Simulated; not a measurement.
The numbers below are computed, except where a source is named.
Species: Be II. Configuration: [He] 2s0.5 2p0.5 (fractional occupations, a model configuration). Code: a radial shooting solver on a logarithmic mesh with Libxc functionals. Model: scalar-relativistic Kohn-Sham, PW91, spin-polarised, spherical densities, finite nucleus; open shells are filled with parallel spins first; Fermi nuclear charge, rms radius 2.519 fm.

Unscreened Slater integrals over Kohn-Sham orbitals (cm^-1). They are taken over the spin-up orbitals.

integral,value
"F0(2p,2p)",85085
"F2(2p,2p)",40232
"F0(2p,2s)",86304
"G1(2p,2s)",54632
"F0(2p,1s)",118310
"G1(2p,1s)",10537
"F0(2s,2s)",87949
"F0(2s,1s)",122820
"G0(2s,1s)",9080.0
"F0(1s,1s)",494980

Derived for the open shells (J is the average intra-shell exchange parameter used in DFT+U). 2p: J = F2/5 = 8046 cm^-1.

Run time: the calculation behind this took 0.41 s of wall time on one thread of Arm Neoverse V2. The host was shared with other jobs, which can slow a run.
